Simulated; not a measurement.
Results of a calculation; reference values are marked as such.
Problem. All-electron atom: U in [Hg] 5f3 6p5 6d1 7s2 6f1 (not the ground configuration). Code: a radial shooting solver on a logarithmic mesh with Libxc functionals. Model: Dirac Kohn-Sham, PBE, spin-unpolarised, spherical densities, point nucleus; open shells are shared between the two j in proportion to 2j + 1.

Spin-orbit splittings of the eigenvalues, e(l+1/2) - e(l-1/2), with zeta = 2 splitting/(2l+1) and mean radii in bohr:

shell  occ.  splitting (eV)  zeta (eV)  <r> j=l-1/2  <r> j=l+1/2
2p        6            3830       2553      0.04576      0.05599
3p        6           882.5      588.3       0.1382       0.1566
3d       10           178.9      71.57       0.1351       0.1405
4p        6           230.1      153.4       0.3183       0.3548
4d       10           42.28      16.91       0.3516       0.3626
4f       14           11.01      3.147       0.3521       0.3575
5p        6           54.35      36.24       0.6950       0.7740
5d       10           8.061      3.224       0.8677       0.8957
5f        3               ?          ?        1.401        1.439
6p        5           9.228      6.152        1.630        1.854
6d        1          0.6991     0.2797        2.700        2.821
6f        1       0.0005928  0.0001694        16.45        16.47

Estimate the 5f splitting.

Solution. 0.8846 eV (zeta = 0.2527 eV).

Cost: the run behind this took 0.22 s of wall time on one thread (processor not recorded).
